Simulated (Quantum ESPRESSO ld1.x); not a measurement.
Species: Np58+. Configuration: [Ar] 3d10 4s2 4p5.

Method: Dirac Kohn-Sham, LDA (Slater exchange, Perdew-Zunger correlation), spin-unpolarised, spherical densities, point nucleus; open shells are shared between the two j in proportion to 2j + 1; computed with ld1.x of Quantum ESPRESSO 7.5.

Energy parts (eV):
| part | energy |
|---|---|
| total | -711715 |
| kinetic | 894799 |
| electron-nucleus | -1721870 |
| Hartree | 124552 |
| exchange-correlation | -9196 |

Orbitals (lengths in bohr, moments of r in powers of bohr):
[
 {"orbital": "1s1/2", "occ.": "2", "eigenvalue (eV)": "-122217", "<r^4>": "1.847e-07"},
 {"orbital": "2s1/2", "occ.": "2", "eigenvalue (eV)": "-25631.9", "<r^4>": "0.00002477"},
 {"orbital": "2p1/2", "occ.": "2", "eigenvalue (eV)": "-24852.2", "<r^4>": "0.00001413"},
 {"orbital": "2p3/2", "occ.": "4", "eigenvalue (eV)": "-20804.8", "<r^4>": "0.00002708"},
 {"orbital": "3s1/2", "occ.": "2", "eigenvalue (eV)": "-8841.78", "<r^4>": "0.0008280"},
 {"orbital": "3p1/2", "occ.": "2", "eigenvalue (eV)": "-8499.69", "<r^4>": "0.0006957"},
 {"orbital": "3p3/2", "occ.": "4", "eigenvalue (eV)": "-7530.08", "<r^4>": "0.001090"},
 {"orbital": "3d3/2", "occ.": "4", "eigenvalue (eV)": "-7010.22", "<r^4>": "0.0006712"},
 {"orbital": "3d5/2", "occ.": "6", "eigenvalue (eV)": "-6811.82", "<r^4>": "0.0007620"},
 {"orbital": "4s1/2", "occ.": "2", "eigenvalue (eV)": "-4245.39", "<r^4>": "0.01168"},
 {"orbital": "4p1/2", "occ.": "1.66667", "eigenvalue (eV)": "-4093.95", "<r^4>": "0.01121"},
 {"orbital": "4p3/2", "occ.": "3.33333", "eigenvalue (eV)": "-3763.18", "<r^4>": "0.01558"}
]

The highest occupied level is 4p3/2 at -3763.2 eV. Summed over all electrons, <r^2> = 1.112 bohr^2, which gives a Langevin (diamagnetic) susceptibility term of -0.881 x 10^-6 cm^3/mol. The density falls to 0.001 e/bohr^3 at r = 0.78 bohr. For comparison, the ionisation energy in NIST's Atomic Spectra Database is 3792 eV (theoretical). In exact Kohn-Sham theory the highest level is minus the ionisation energy; the functional's error, spin-orbit coupling or QED terms that a run lacks, the filling of open shells and the uncertainty of a tabulated value can all part the two.

Beside tabulated values, note that spin-unpolarised runs miss the spin-polarisation part of the exchange energy of open shells.

The calculation behind this needed 1 s of wall time on one thread (processor not recorded).
